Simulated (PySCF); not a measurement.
Highest orbital energy against ionisation energy along the noble gases

Calculated with PySCF 2.14, no spin-orbit coupling. Each cell gives −ε(HOMO) / ΔSCF in eV; NIST values include spin-orbit coupling, (s) semi-empirical, (t) theoretical.

```
                                  species              UHF              LDA              PBE             PBE0           r2SCAN  NIST (lowest levels)
    Ne⁺ (aug-cc-pwCVTZ, non-relativistic)  42.093 / 39.252  31.262 / 41.434  31.263 / 41.146  34.237 / 41.004  32.045 / 41.132                40.963
    Ar⁺ (aug-cc-pwCVTZ, non-relativistic)  27.633 / 26.366  21.601 / 27.826  21.558 / 27.603  23.349 / 27.613  21.999 / 27.669                27.630
Kr⁺ (aug-cc-pwCVTZ-PP with ECP10MDF, ECP)  24.226 / 23.235  19.131 / 24.553  19.008 / 24.256  20.579 / 24.307  19.453 / 24.400                24.360
Xe⁺ (aug-cc-pwCVTZ-PP with ECP28MDF, ECP)  20.883 / 20.067  16.749 / 21.367  16.594 / 21.057  17.928 / 21.104  16.944 / 21.119            20.975 (s)
Rn⁺ (aug-cc-pwCVTZ-PP with ECP60MDF, ECP)  19.580 / 18.832  15.807 / 20.161  15.611 / 19.822  16.858 / 19.859  15.922 / 19.814      18.99 ± 0.06 (t)
```

Task: How far is −ε(HOMO) from ΔSCF on average for each method, and why?

Result: UHF 1.33 eV; LDA -6.16 eV; PBE -5.97 eV; PBE0 -4.19 eV; r2SCAN -5.55 eV. Hartree-Fock orbital energies lack relaxation and so exceed the ΔSCF value; semilocal functionals have convex E(N) from self-interaction, so their HOMO lies far too high; exact exchange moves hybrids part of the way back.
